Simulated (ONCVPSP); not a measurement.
**Logarithmic derivatives: astatine (At), ONCV**

ONCVPSP 4.0.1 input, shortened (lines: element, Z, core and valence counts, functional; n l f; lmax; l rc ep ncon nbas qcut; lloc lpopt rc5 dvloc0; l nproj debl; icmod fcfact rcfact), LDA (Perdew-Wang 92), scalar-relativistic:

```
  At 85.00   12    3  -001012      upf
    1    0    2.00
    2    0    2.00
    2    1    6.00
    3    0    2.00
    3    1    6.00
    3    2   10.00
    4    0    2.00
    4    1    6.00
    4    2   10.00
    4    3   14.00
    5    0    2.00
    5    1    6.00
    5    2   10.00
    6    0    2.00
    6    1    5.00
    2
    0    1.85    0.00    4    8    3.00
    1    1.75    0.00    4    8    3.80
    2    1.25    0.00    3    7    8.70
    4    3    0.85    1.00
    0    2    0.80
    1    2    1.40
    2    2    0.40
    1    0.20    0.00
```

In the d channel the program set the typed energies aside and used -1.460, 0.250 Ha.

The phase is arctan(r·R′/R) of the radial function R(r), unwrapped; energies in Ha, scanned from -3 to 5 Ha. A pole is an energy at which the radial function vanishes at the test radius. The pseudo phase is shifted by a multiple of π to meet the all-electron one at the reference energy, and phase errors are pseudo minus all-electron; the curves can meet again beyond the range given. Levels narrower than the energy grid can be missing from the lists of poles.

**Question.** For each channel, where are the poles, and over which energies does the pseudopotential scatter like the atom?

**Answer.**

```tsv
channel	radius (bohr)	reference energy (Ha)	poles, all-electron	poles, pseudo	unbroken range about the reference energy with phases within 0.05 rad	phase error 1 Ha above the reference energy (rad)
s	1.88	-0.72	1.51	1.50, 3.59	below 2.9	-0.000
p	1.77	-0.25	4.10	4.19	above -2.9	+0.000
d	1.27	-1.46	1.29	1.29	the whole range	+0.000
```

Note: ghosts flagged at negative energy: s at -342.0 eV, p at -93.5 eV; GHOST(+) flagged for s at 94.3 eV, p at 409.0 eV. A true bound ghost makes a file unfit for plane-wave use.

Phases in the d channel:

| E (Ha) | all-electron | pseudo |
| --- | --- | --- |
| -2.98 | 0.001 | 0.001 |
| -2.76 | -0.235 | -0.235 |
| -2.54 | -0.464 | -0.464 |
| -2.32 | -0.666 | -0.666 |
| -2.10 | -0.832 | -0.832 |
| -1.88 | -0.966 | -0.966 |
| -1.66 | -1.072 | -1.072 |
| -1.44 | -1.157 | -1.157 |
| -1.22 | -1.226 | -1.226 |
| -1.00 | -1.283 | -1.283 |
| -0.78 | -1.330 | -1.330 |
| -0.56 | -1.371 | -1.371 |
| -0.34 | -1.405 | -1.405 |
| -0.12 | -1.436 | -1.436 |
| 0.10 | -1.463 | -1.463 |
| 0.32 | -1.487 | -1.487 |
| 0.54 | -1.508 | -1.508 |
| 0.76 | -1.528 | -1.528 |
| 0.98 | -1.547 | -1.547 |
| 1.20 | -1.564 | -1.564 |
| 1.42 | -1.580 | -1.580 |
| 1.64 | -1.596 | -1.596 |
| 1.86 | -1.611 | -1.611 |
| 2.08 | -1.625 | -1.625 |
| 2.30 | -1.639 | -1.639 |
| 2.52 | -1.653 | -1.653 |
| 2.74 | -1.667 | -1.667 |
| 2.96 | -1.681 | -1.681 |
| 3.18 | -1.695 | -1.696 |
| 3.40 | -1.710 | -1.710 |
| 3.62 | -1.725 | -1.725 |
| 3.84 | -1.740 | -1.741 |
| 4.06 | -1.757 | -1.758 |
| 4.28 | -1.774 | -1.775 |
| 4.50 | -1.793 | -1.794 |
| 4.72 | -1.813 | -1.815 |
| 4.94 | -1.835 | -1.837 |

The ONCVPSP run behind this needed 3.9 s on one thread (processor not recorded).
